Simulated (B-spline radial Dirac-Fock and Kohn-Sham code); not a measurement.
## Ionisation of each subshell: Md⁷⁹⁺

System: Md⁷⁹⁺ in the configuration [Ar] 3d4; nuclear rms radius 5.8921 fm (A = 258).

The run's input, task.json:

```json
{"items": [{
  "Z": 101,
  "q": 79,
  "cfg": [[1, 0, 2], [2, 0, 2], [2, 1, 6], [3, 0, 2], [3, 1, 6], [3, 2, 4]],
  "A": 258,
  "rrms": 5.8921,
  "do": ["binding"]
}]}
```

Run with: `python xray_run.py task.json out`

Model: multi-electron Dirac-Fock with separately optimised hole states, Breit and Lamb-shift corrections added in first order. Program: a B-spline atomic structure program. The model has no electron correlation. Energies are counted from the vacuum level.

All terms are in eV, carry their sign (relaxation lowers the binding energy) and add up to the binding energy; ⟨r⟩ is the mean radius of the orbital in the initial state.

```
subshell  −ε (Koopmans)  relaxation    Breit  self-energy  vacuum polarisation  binding energy  ⟨r⟩ (bohr)
      1s       153414.4      -52.62  -667.75      -506.08               146.37        152334.3       0.012
      2s        35169.9      -14.70   -87.79       -89.97                25.52         35002.9       0.048
   2p1/2        34271.7      -19.40  -143.25       -13.16                 4.35         34100.2       0.039
   2p3/2        28035.8      -13.72   -68.71        -8.99                -0.61         27943.8       0.050
      3s        13417.4       -2.10   -21.19       -23.13                 6.62         13377.6       0.122
   3p1/2        13038.6       -2.74   -34.28        -4.33                 1.32         12998.6       0.114
   3p3/2        11413.4       -1.82   -16.26        -3.06                -0.16         11392.1       0.132
      3d        10758.4       -2.48   -10.89         0.35                -0.18         10745.2       0.117
```

For the deepest level, K (1s), the Breit terms make up -0.438 % of the binding energy, QED -0.236 % and orbital relaxation -0.035 %.

Spin-orbit splittings: 2p 6156.4 eV, 3p 1606.5 eV.

Going to the tabulated ground configuration of the next ion removes an electron from M4,5 (3d), computed at 10745.2 eV. NIST lists 10930 ± 140 eV as the ionisation energy of this species (theoretical), +184.83 eV from the computed value. Where a p, d or f shell is open in either ion the computed value averages over both j values and all terms, while the table refers to the lowest levels; that difference holds spin-orbit splitting (largest in heavy or highly charged ions), term energies where several electrons share open shells, and correlation, and it can reach 10 % or more.
